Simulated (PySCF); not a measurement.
Gas-phase reaction: 2 Ga(CH3)3.NH3 + 2 C3H4 (allene) → 2 GaH3 + 3 C4H8 (1-butene) + 2 NH

Method: PySCF energies plus ideal-gas RRHO corrections (1 bar). S°(298 K) at PBE0/def2-TZVP differs from the NASA 1993 table for C4H8 (1-butene) (-15 J/mol/K); whether the harmonic model or the table's entry is off was not settled. † marks an energy on the PBE0/def2-TZVP geometry and frequencies; other levels use their own. MP2 and CCSD(T) freeze the core. 6-31G* has spherical d functions here. Open shells (unrestricted): NH (multiplicity 3); the rest are closed-shell singlets. B3LYP is the form with VWN-RPA correlation. Ga: all electrons, no relativistic terms. Adducts (Ga(CH3)3.NH3) have no counterpoise correction, and HF, PBE, BLYP, B3LYP and PBE0 lack dispersion. GaH3: computed as isolated molecules; such fragments, hydroxides, amides, oligomers or adducts are transient or little studied in the gas. MP2 isn't extrapolated to the basis-set limit; its ΔH°(298 K) is 828.6 kJ in def2-SVP and 940.5 kJ in def2-TZVPP. CCSD(T) isn't extrapolated to the basis-set limit. The harmonic model lacks anharmonicity and excited electronic states, which grow with temperature; levels with a mode under 35 cm⁻¹ are left out. Internal rotation in C4H8 (1-butene) is treated as a harmonic vibration of one conformer, which makes the entropy rough. Soft modes under 120 cm⁻¹ make the harmonic entropy rough for Ga(CH3)3.NH3.

```json
[
 {"level": "B3LYP/6-31G*", "ΔE electronic, kJ": "841", "ΔH°(298 K), kJ": "775", "ΔS°(298 K), J/K": "340", "ΔG°(1600 K), kJ": "285"},
 {"level": "BLYP/def2-TZVP†", "ΔE electronic, kJ": "905", "ΔH°(298 K), kJ": "844", "ΔS°(298 K), J/K": "344", "ΔG°(1600 K), kJ": "354"},
 {"level": "CCSD(T)/def2-SVP†", "ΔE electronic, kJ": "823", "ΔH°(298 K), kJ": "763", "ΔS°(298 K), J/K": "344", "ΔG°(1600 K), kJ": "272"},
 {"level": "HF/6-31G*", "ΔE electronic, kJ": "446", "ΔH°(298 K), kJ": "380", "ΔS°(298 K), J/K": "350", "ΔG°(1600 K), kJ": "-123"},
 {"level": "MP2/def2-SVP†", "ΔE electronic, kJ": "889", "ΔH°(298 K), kJ": "829", "ΔS°(298 K), J/K": "344", "ΔG°(1600 K), kJ": "338"},
 {"level": "PBE/def2-SVP", "ΔE electronic, kJ": "945", "ΔH°(298 K), kJ": "886", "ΔS°(298 K), J/K": "343", "ΔG°(1600 K), kJ": "397"},
 {"level": "PBE/def2-TZVP†", "ΔE electronic, kJ": "960", "ΔH°(298 K), kJ": "900", "ΔS°(298 K), J/K": "344", "ΔG°(1600 K), kJ": "409"},
 {"level": "PBE0/def2-TZVP", "ΔE electronic, kJ": "907", "ΔH°(298 K), kJ": "847", "ΔS°(298 K), J/K": "344", "ΔG°(1600 K), kJ": "356"},
 {"level": "LDA/def2-TZVP†", "ΔE electronic, kJ": "1131", "ΔH°(298 K), kJ": "1071", "ΔS°(298 K), J/K": "344", "ΔG°(1600 K), kJ": "580"},
 {"level": "ωB97M-V/def2-TZVP†", "ΔE electronic, kJ": "934", "ΔH°(298 K), kJ": "873", "ΔS°(298 K), J/K": "344", "ΔG°(1600 K), kJ": "383"},
 {"level": "ωB97X-V/def2-TZVP†", "ΔE electronic, kJ": "912", "ΔH°(298 K), kJ": "851", "ΔS°(298 K), J/K": "344", "ΔG°(1600 K), kJ": "361"}
]
```
ΔH° is lowest at HF/6-31G* and highest at LDA/def2-TZVP†. No reference value is set beside these.
